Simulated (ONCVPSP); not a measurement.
Cutoff test, Cm (Z = 96), ONCV

```json
{
  "Element": "Cm (Z = 96)",
  "Generator": "ONCVPSP 4.0.1",
  "Type": "optimised norm-conserving Vanderbilt (ONCV)",
  "Functional": "LDA (Perdew-Zunger)",
  "Relativity": "fully relativistic",
  "Frozen core": "[Xe] 4f14 5d10",
  "Valence charge": "18",
  "Reference configuration": "5f6.5 6s2 6p6 6d1.5 7s2",
  "Partial waves": "6s+7s: rc 2.00 bohr, ncon 4, nbas 7, qcut 4.6 1/bohr, 2 projectors; 6p: rc 2.05 bohr, ncon 4, nbas 9, qcut 7.1 1/bohr, 2 projectors, debl 3.7 Ha; 6d: rc 2.75 bohr, ncon 4, nbas 8, qcut 3.4 1/bohr, 2 projectors, debl 1.9 Ha; 5f: rc 1.10 bohr, ncon 4, nbas 7, qcut 9.7 1/bohr, local",
  "Local potential": "the f channel",
  "Core correction": "none"
}
```

Open shells are filled in proportion to 2j + 1.

**Question.** For each optimised wave give the share of its norm inside rc, the residual kinetic energy above qcut (Ha) and the cutoffs (Ha) for errors of 10, 1, 0.1 and 0.01 mHa per electron.

**Answer.**

```csv
wave,norm inside rc,residual KE,10 mHa,1 mHa,0.1 mHa,0.01 mHa
6s,0.929,1.2e-03,7.8,11.5,29.3,41.0
7s,0.058,7.0e-04,6.4,10.1,20.5,37.5
6p j=3/2,0.737,2.0e-07,12.0,16.1,19.3,21.6
p projector 2 j=3/2,0.145,7.0e-06,14.5,19.2,22.2,25.4
6p j=1/2,0.874,3.8e-07,11.4,16.2,19.6,22.0
p projector 2 j=1/2,0.202,1.6e-05,14.3,19.6,22.8,28.2
6d j=5/2,0.477,4.0e-04,3.8,5.3,9.1,27.1
d projector 2 j=5/2,0.202,2.7e-03,5.2,6.7,12.5,21.5
6d j=3/2,0.547,8.8e-04,4.2,5.7,16.6,29.7
d projector 2 j=3/2,0.213,5.7e-03,5.5,7.5,15.1,29.6
5f j=7/2,0.488,2.2e-02,54.4,149.0,173.5,232.9
5f j=5/2,0.513,2.6e-02,67.5,151.5,175.2,237.0
```

The occupied waves need 151 Ha and 175 Ha for 1 and 0.1 mHa. Note: ghosts flagged at negative energy: s at -433.7 eV, p3/2 at -117.4 eV, p1/2 at -32.8 eV; GHOST(+) flagged for d5/2 at 61.6 eV, d3/2 at 101.0 eV. A true bound ghost makes a file unfit for plane-wave use. The potential misses its own reference levels by up to 0.8 eV. 1 of 4 tests not solved or not reliable.

The ONCVPSP run behind this took 11 s of wall time on one thread (processor not recorded).
